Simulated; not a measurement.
The nuclear charge of the berkelium ion Bk2+ is varied continuously with 95 electrons held in [Rn] 5f9. Method: scalar-relativistic Kohn-Sham, r2SCAN, spin-polarised, spherical densities, finite nucleus; open shells are filled with parallel spins first (spin-orbit coupling, left out, can overturn this in heavy ions); meta-GGA in the generalised Kohn-Sham scheme; Fermi nuclear charge, rms radius 5.82 fm (estimated from 0.836 A^(1/3) + 0.57 fm); computed with a radial shooting solver on a logarithmic mesh with Libxc functionals. By the Hellmann-Feynman theorem dE/dZ = E(electron-nucleus)/Z, the electronic potential at the nucleus (averaged over a nucleus of fixed radius). The scalar-relativistic energy here is not variational (the density holds large components alone), so the two differ by a part that grows with Z.

[
 {"Z": "96", "E (hartree)": "-31202.9072", "E(electron-nucleus)/Z (hartree)": "-828.924", "HOMO": "5f", "e(HOMO) (eV)": "-2.998", "<r> HOMO (bohr)": "1.541"},
 {"Z": "96.25", "E (hartree)": "-31413.5607", "E(electron-nucleus)/Z (hartree)": "-832.705", "HOMO": "5f", "e(HOMO) (eV)": "-5.590", "<r> HOMO (bohr)": "1.414"},
 {"Z": "96.5", "E (hartree)": "-31625.1918", "E(electron-nucleus)/Z (hartree)": "-836.489", "HOMO": "5f", "e(HOMO) (eV)": "-8.539", "<r> HOMO (bohr)": "1.344"},
 {"Z": "96.75", "E (hartree)": "-31837.8022", "E(electron-nucleus)/Z (hartree)": "-840.279", "HOMO": "5f", "e(HOMO) (eV)": "-11.736", "<r> HOMO (bohr)": "1.294"},
 {"Z": "97", "E (hartree)": "-32051.3943", "E(electron-nucleus)/Z (hartree)": "-844.079", "HOMO": "5f", "e(HOMO) (eV)": "-15.134", "<r> HOMO (bohr)": "1.254"},
 {"Z": "97.25", "E (hartree)": "-32265.9710", "E(electron-nucleus)/Z (hartree)": "-847.890", "HOMO": "5f", "e(HOMO) (eV)": "-18.710", "<r> HOMO (bohr)": "1.220"},
 {"Z": "97.5", "E (hartree)": "-32481.5351", "E(electron-nucleus)/Z (hartree)": "-851.711", "HOMO": "5f", "e(HOMO) (eV)": "-22.447", "<r> HOMO (bohr)": "1.190"},
 {"Z": "97.75", "E (hartree)": "-32698.0899", "E(electron-nucleus)/Z (hartree)": "-855.544", "HOMO": "5f", "e(HOMO) (eV)": "-26.333", "<r> HOMO (bohr)": "1.163"},
 {"Z": "98", "E (hartree)": "-32915.6388", "E(electron-nucleus)/Z (hartree)": "-859.390", "HOMO": "5f", "e(HOMO) (eV)": "-30.358", "<r> HOMO (bohr)": "1.140"}
]

The central difference of E at Z = 97 is -856.337 hartree, to compare with the third column; the second derivative is -15.8 hartree.

Run times: 9 timed runs behind this took 0.43 to 0.47 s of wall time each (median 0.43 s), on one thread (processor not recorded).
